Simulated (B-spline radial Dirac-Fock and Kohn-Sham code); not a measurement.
## Scattering functions of At¹⁴⁺

System: astatine as At¹⁴⁺, [Xe] 4f14 5d3.

Input file task.json (cfg lists n, l and occupation; rrms is the nuclear radius in fm):

```json
{"items": [{
  "Z": 85,
  "q": 14,
  "cfg": [[1, 0, 2], [2, 0, 2], [2, 1, 6], [3, 0, 2], [3, 1, 6], [3, 2, 10], [4, 0, 2], [4, 1, 6], [4, 2, 10], [4, 3, 14], [5, 0, 2], [5, 1, 6], [5, 2, 3]],
  "A": 210,
  "rrms": 5.5391,
  "do": ["scatter"],
  "s": [0.0, 0.05, 0.1, 0.15, 0.2, 0.25, 0.3, 0.35, 0.4, 0.45, 0.5, 0.6, 0.7, 0.8, 0.9, 1.0, 1.1, 1.2, 1.4, 1.6, 1.8, 2.0, 2.5, 3.0, 3.5, 4.0, 5.0, 6.0],
  "pz": [0, 0.1, 0.2, 0.3, 0.4, 0.5, 0.6, 0.8, 1.0, 1.2, 1.4, 1.6, 1.8, 2.0, 2.5, 3.0, 4.0, 5.0, 7.0, 10.0, 15.0, 20.0, 30.0, 40.0, 60.0, 100.0],
  "hv_scatter": [1000, 2000, 5000, 10000, 20000, 30000, 50000, 500000]
}]}
```

Command: `python xray_run.py task.json out`

Level of theory: relativistic Hartree-Fock (Dirac-Fock) wave functions, averaged over the configuration; a radial B-spline solver. f₀ is the Fourier transform of the spherical electron density, S the Waller-Hartree incoherent function, and s = sin θ/λ. The electron scattering factor follows from the Mott-Bethe formula f_e = 0.023934 Å⁻¹·(Z − f₀)/s².

```
s (Å⁻¹)      f₀       S  f_e (Å)
      0  71.000   0.000        –
   0.05  70.711   0.254  136.795
    0.1  69.860   0.988   36.235
   0.15  68.493   2.128   17.559
    0.2  66.678   3.570   10.963
   0.25  64.502   5.204    7.850
    0.3  62.060   6.935    6.100
   0.35  59.449   8.694    4.992
    0.4  56.755  10.440    4.225
   0.45  54.055  12.153    3.657
    0.5  51.409  13.826    3.216
    0.6  46.438  17.046    2.564
    0.7  42.019  20.067    2.099
    0.8  38.160  22.838    1.752
    0.9  34.787  25.331    1.484
      1  31.812  27.571    1.273
    1.1  29.164  29.610    1.104
    1.2  26.798  31.504    0.967
    1.4  22.830  34.988    0.759
    1.6  19.796  38.169    0.610
    1.8  17.560  41.098    0.498
      2  15.928  43.788    0.413
    2.5  13.215  49.372    0.275
      3  11.063  53.367    0.197
    3.5   9.093  56.240    0.148
      4   7.481  58.437    0.116
      5   5.541  61.653    0.076
      6   4.639  63.881    0.053
```

f₀ starts at the number of electrons, 71, and has fallen to half at s ≈ 0.88 Å⁻¹. The sum of ⟨r²⟩ over the electrons is 15.75 bohr². For an ion f_e diverges as s goes to zero, because of the net charge.

Values without a named source are computed, but for edge energies of neutral atoms, which are taken from tables.
